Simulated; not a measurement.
Which method gave which barrier?

Saddle point of CH5AlBrF, closed shell (CH₃AlBrF ([CH3][Al]([F])[Br]) + H₂ → CH₄AlF ([CH3][AlH][F]) + HBr (still joined by a long Al–Br bond); bonds formed: Al1–H6, Br2–H5; bonds broken: H5–H6; bonds weakened to dative contacts: Al1–Br2), PBE0-D4/def2-TZVP structure:

```
atom    x (Å)    y (Å)    z (Å)
 Al1  -0.6474  -0.0298  -0.3521
 Br2   0.3809   2.5116  -0.5860
  C3   0.4788  -0.9202   0.9441
  F4  -2.2509   0.2574  -0.0725
  H5   0.1875   1.4533  -1.6302
  H6  -0.2579   0.0415  -1.9300
  H7   1.5351  -0.8448   0.6747
  H8   0.3477  -0.4864   1.9389
  H9   0.2263  -1.9827   1.0130
```

Computed with an electronic-structure code (basis: def2-TZVPP, with def2-QZVPP for the basis limit); correlated methods freeze the cores. Filled d shells of the heavier atoms are correlated. The def2 sets are not built for correlating such inner shells, so the correlated values are less sure here. B3LYP uses VWN-RPA correlation. Extrapolation: Hartree–Fock as exp(−7.88 √X), correlation as X^−2.97. Four methods, as single points on the PBE0-D4 structures, gave these electronic barriers from the start structure: 1.409, 1.484, 1.549, 1.823 eV.

(1) The methods were, in alphabetical order, B3LYP-D4, BLYP-D4, CCSD(T), HF. Which gave which? (A judgement: the text doesn't fix the answer.)

T1 diagnostic: at most 0.010.

## Answers

(1) Computed: BLYP-D4 1.409; B3LYP-D4 1.484; CCSD(T) 1.549; HF 1.823 eV. For comparison, CCSD(T) at an estimated basis limit (MP2 extrapolated from triple and quadruple zeta, plus CCSD(T) − MP2 in triple zeta) gives 1.584 eV.

Labels in which every atom is bracketed show which atoms are joined, not bond orders.

For scale, one of the runs: CCSD(T)/def2-TZVPP, 222 basis functions, launched by `dft run in.yaml --threads 4 --pin off --events-out ev --progress --plain --max-ram 9574MiB`. The run took 41 s on 4 CPU threads of an AMD EPYC 9R45 (shared host), with 3.5 GiB of host memory at its peak.
